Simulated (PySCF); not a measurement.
## Electron correlation in Pb⁺ (lead, charge +1)

[Xe] 4f14 5d10 6s1 6p1 6d1, one real determinant (an excited configuration). Computed with PySCF 2.14 in aug-cc-pVTZ-PP with one added diffuse shell each of d, f type with ECP60MDF (6s5p5d3f, 67 functions), with a scalar-relativistic core potential. Frozen: 5s2 5p6 5d10; 3 electrons correlated.

```json
{"level": "CCSD", "correlation energy (mhartree)": "-16.86"}
{"level": "(T)", "correlation energy (mhartree)": "-2.86"}
{"level": "CCSD(T)", "correlation energy (mhartree)": "-19.72"}
```

Diagnostics: T1 = 0.034, D1 = 0.0778, largest double amplitude 0.474.

The real determinant used has ⟨L²⟩ near 8 against 12 for a pure F term, so it mixes terms. Spin-orbit coupling, absent here, splits the open shell strongly. The outer electron is Rydberg-like, and this basis confines it to a smaller radius and binds it less than a complete one would. T1 exceeds 0.03, a sign that the reference determinant is poor. A double-excitation amplitude exceeds 0.15, a sign of near-degeneracy.

Cost of the coupled-cluster step: roughly 1.6 core-seconds, for 3 correlated electrons.

Iterations:

```
CC2 = 0
CCSD nocc = (np.int64(3), np.int64(0)), nmo = (58, 58)
frozen orbitals [[0, 1, 2, 3, 4, 5, 6, 7, 8], [0, 1, 2, 3, 4, 5, 6, 7, 8]]
max_cycle = 100
direct = 0
conv_tol = 1e-08
conv_tol_normt = 1e-06
diis_space = 8
diis_start_cycle = 0
Init t2, MP2 energy = -0.00739063725963953
Init E_corr(UCCSD) = -0.00739063735100928
cycle = 1  E_corr(UCCSD) = -0.00990725567386841  dE = -0.00251661832  norm(t1,t2) = 0.0361482
cycle = 2  E_corr(UCCSD) = -0.0109187299636715  dE = -0.00101147429  norm(t1,t2) = 0.0229343
cycle = 3  E_corr(UCCSD) = -0.0119588586306958  dE = -0.00104012867  norm(t1,t2) = 0.0186108
cycle = 4  E_corr(UCCSD) = -0.0122590154372587  dE = -0.000300156807  norm(t1,t2) = 0.016019
cycle = 5  E_corr(UCCSD) = -0.0136014696020588  dE = -0.00134245416  norm(t1,t2) = 0.0153414
cycle = 6  E_corr(UCCSD) = -0.015716581308439  dE = -0.00211511171  norm(t1,t2) = 0.0129443
cycle = 7  E_corr(UCCSD) = -0.0175329298007  dE = -0.00181634849  norm(t1,t2) = 0.006165
cycle = 8  E_corr(UCCSD) = -0.0163565089501855  dE = 0.00117642085  norm(t1,t2) = 0.00376013
cycle = 9  E_corr(UCCSD) = -0.0171476371221678  dE = -0.000791128172  norm(t1,t2) = 0.00233155
cycle = 10  E_corr(UCCSD) = -0.0168144320747727  dE = 0.000333205047  norm(t1,t2) = 0.00145105
cycle = 11  E_corr(UCCSD) = -0.0168881044645346  dE = -7.36723898e-05  norm(t1,t2) = 0.000213258
cycle = 12  E_corr(UCCSD) = -0.0168580406817494  dE = 3.00637828e-05  norm(t1,t2) = 0.000144701
cycle = 13  E_corr(UCCSD) = -0.0168582743581625  dE = -2.33676413e-07  norm(t1,t2) = 3.57753e-06
cycle = 14  E_corr(UCCSD) = -0.0168576109469077  dE = 6.63411255e-07  norm(t1,t2) = 3.15282e-06
cycle = 15  E_corr(UCCSD) = -0.0168576193740694  dE = -8.42716169e-09  norm(t1,t2) = 1.48488e-07
UCCSD converged
E(UCCSD) = -191.0741044052479  E_corr = -0.01685761937406937
UCCSD(T) correction = -0.00286490976131997
```

The reference is one real determinant that mixes LS terms of this configuration.
